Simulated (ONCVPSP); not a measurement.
## Pseudopotential generation for fermium (Fm): ONCV, PBE, scalar-relativistic.

fermium (Fm), optimised norm-conserving Vanderbilt (ONCV), made with ONCVPSP 4.0.1 (PBE, scalar-relativistic). Core [Xe] 4f14 5d10, reference 5f11 6s2 6p6 6d1 7s2. Waves: 6s+7s: rc 2.10 bohr, ncon 5, nbas 9, qcut 5 1/bohr, 2 projectors; 6p: rc 1.80 bohr, ncon 4, nbas 7, qcut 5.2 1/bohr, 1 projector; 6d: rc 3.95 bohr, ncon 4, nbas 9, qcut 4.6 1/bohr, 2 projectors, debl 3.2 Ha; 5f: rc 0.90 bohr, ncon 4, nbas 7, qcut 12.3 1/bohr, 2 projectors, debl 0.5 Ha. Local part: polynomial inside 0.80 bohr (lpopt 5, dvloc0 6 Ha). Core correction: Teter function, fcfact 2.75, rcfact 1.45.

Poles of the logarithmic derivatives, all-electron (AE) and pseudo (PS). s: poles at -2.2, 3.9 (AE) and -2.2, 3.5 (PS) Ha. p: poles at 0.3 (AE) and 0.3 (PS) Ha. d: poles at 0.1, 1.4, 3.6 (AE) and 0.1, 1.4, 3.6 (PS) Ha. f: poles at no energy (AE) and no energy (PS) Ha. Test radii: s 2.13, p 1.82, d 4.02, f 0.91 bohr.

* Cutoffs needed: 196 Ha and 248 Ha (the cutoffs (Ha) at which the residual kinetic energy of the hardest occupied pseudo-wave falls to 1 and 0.1 mHa per electron)
* Ghost test: ghosts flagged at negative energy: s at -506.0 eV, p at -323.0 eV, d at -693.5 eV, f at -504.0 eV; no localised positive-energy state flagged; a true bound ghost makes a file unfit for plane-wave use
* Configuration tests: 1 of 4 tests not solved or not reliable
* rms error of d²Exc/dni dnj: 3.50 mHa without and 1.51 mHa with the model core

Cost: the ONCVPSP run behind this took 5.2 s of wall time on one thread (processor not recorded).
